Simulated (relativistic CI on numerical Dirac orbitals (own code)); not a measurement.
**Hyperfine structure of Th LXXXIV, mass number 229**

Calculated at this level of theory: Dirac-Coulomb-Breit CI, separate exchange-only KLI orbitals for each configuration, a model potential for QED, unscaled Slater integrals (own radial code, finite nucleus).

Configuration list (outside the closed core 1s2): 2s2 2p3, 2s 2p4, 2p5, 2s2 2p2 3s, 2p4 3s, 2s2 2p2 3p, 2p4 3p, 2s2 2p2 3d, 2p4 3d, 2s 2p3 3s, 2s 2p3 3p, 2s 2p3 3d, 2s2 2p2 4s, 2s2 2p2 4p, 2s2 2p2 4d, 2s2 2p2 4f. Levels of other configurations are missing.

Nuclear spin I = 5/2, μ = 0.46 μN, Q = 3.11 b (tables of Stone and Pyykkö). The electronic factors are computed for point nuclear moments, without core polarisation or the Bohr-Weisskopf and QED corrections.

```json
{"Level": "2s2 2p3 2D°_5/2", "E (Ry)": "261.745", "A (GHz)": "1030", "B (GHz)": "-19.6"}
{"Level": "2s2 2p3 2P°_1/2", "E (Ry)": "267.263", "A (GHz)": "3960", "B (GHz)": ""}
{"Level": "2s 2p4 4P_5/2", "E (Ry)": "295.629", "A (GHz)": "2595", "B (GHz)": "752"}
{"Level": "2s 2p4 2S_1/2", "E (Ry)": "306.107", "A (GHz)": "11790", "B (GHz)": ""}
{"Level": "2s 2p4 2P_3/2", "E (Ry)": "306.210", "A (GHz)": "-2005", "B (GHz)": "-603"}
{"Level": "2s2 2p3 2P°_3/2", "E (Ry)": "528.388", "A (GHz)": "299.7", "B (GHz)": "-10400"}
{"Level": "2s 2p4 4P_3/2", "E (Ry)": "558.785", "A (GHz)": "2628", "B (GHz)": "-7950"}
{"Level": "2s 2p4 2D_5/2", "E (Ry)": "562.013", "A (GHz)": "3334", "B (GHz)": "-11000"}
```

Levels with J = 0, under 50 % of one LS term, or S terms without an open s electron are left out. Small factors come from cancelling terms and can be off by tens of per cent or more.

At this charge energies of transitions that change n are usually good to better than 1 %, and those within a shell (Δn = 0) to a few per cent.

Question: Give the hyperfine levels of 2s2 2p3 2P°_1/2 relative to its centre of gravity.

Answer: With K = F(F + 1) − I(I + 1) − J(J + 1), E = AK/2: F = 2: -6930, F = 3: 4950 GHz.

LS names give the leading component of a level, which can be under half, so a name can repeat, a term be missing and a line seem to break the LS rules.

Time and hardware: the run behind this took 1.4 s of wall time on one thread (processor not recorded).
